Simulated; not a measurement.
Species: Ir V. Configuration: [Xe] 4f14 5d4 6s1 (not the ground configuration).

Calculated with a radial shooting solver on a logarithmic mesh with Libxc functionals: scalar-relativistic Kohn-Sham, BLYP, spin-polarised, spherical densities, finite nucleus; open shells are filled with parallel spins first (spin-orbit coupling, left out, can overturn this in heavy ions); Fermi nuclear charge, rms radius 5.4032 fm.

Energy parts (eV):
part                       energy
total                  -484939.59
kinetic                 538934.21
electron-nucleus      -1199388.98
Hartree                 184914.27
exchange-correlation     -9399.10

Orbitals (lengths in bohr, moments of r in powers of bohr; <r^-3> diverges for s and p1/2):
| orbital | occ. | eigenvalue (eV) | <r^4> | <r^-3> |
|---|---|---|---|---|
| 1s up | 1 | -76159.59 | 4.811e-07 | - |
| 1s down | 1 | -76159.57 | 4.811e-07 | - |
| 2s up | 1 | -13366.91 | 0.00007124 | - |
| 2s down | 1 | -13366.58 | 0.00007124 | - |
| 2p up | 3 | -11623.21 | 0.00005699 | 23050 |
| 2p down | 3 | -11622.94 | 0.00005699 | 23050 |
| 3s up | 1 | -3165.673 | 0.002592 | - |
| 3s down | 1 | -3165.538 | 0.002592 | - |
| 3p up | 3 | -2655.584 | 0.002822 | 5219 |
| 3p down | 3 | -2655.434 | 0.002821 | 5219 |
| 3d up | 5 | -2093.126 | 0.002172 | 657.7 |
| 3d down | 5 | -2092.881 | 0.002172 | 657.7 |
| 4s up | 1 | -715.5758 | 0.05921 | - |
| 4s down | 1 | -715.2252 | 0.05919 | - |
| 4p up | 3 | -548.1972 | 0.07906 | 1239 |
| 4p down | 3 | -547.8616 | 0.07896 | 1239 |
| 4d up | 5 | -342.4190 | 0.1121 | 135.3 |
| 4d down | 5 | -342.0259 | 0.1115 | 135.4 |
| 4f up | 7 | -113.6761 | 0.2594 | 25.01 |
| 4f down | 7 | -113.0785 | 0.2503 | 25.15 |
| 5s up | 1 | -149.4412 | 1.610 | - |
| 5s down | 1 | -147.0300 | 1.577 | - |
| 5p up | 3 | -105.5251 | 2.864 | 206.0 |
| 5p down | 3 | -102.5882 | 2.820 | 210.5 |
| 5d up | 4 | -54.5886 | 9.287 | 14.47 |
| 5d down | 0 | -51.2716 | 9.770 | 14.54 |
| 6s up | 1 | -44.8396 | 41.25 | - |
| 6s down | 0 | -42.5652 | 45.04 | - |

The highest occupied level is 6s up at -44.840 eV. The configuration is held as typed, so some empty levels lie below it. Summed over all electrons, <r^2> = 35.55 bohr^2, which gives a Langevin (diamagnetic) susceptibility term of -28.2 x 10^-6 cm^3/mol. The spin density at the nucleus is 214.1 e/bohr^3 (1s 0.4, 2s -2.4, 3s 0.2, 4s 2.8, 5s -23.2, 6s 236.2). The electron density at the nucleus is 1.949e+06 e/bohr^3 (large components only). The density falls to 0.001 e/bohr^3 at r = 3.44 bohr.

Time and hardware: the calculation behind this took 0.38 s (wall time) on one thread (processor not recorded).
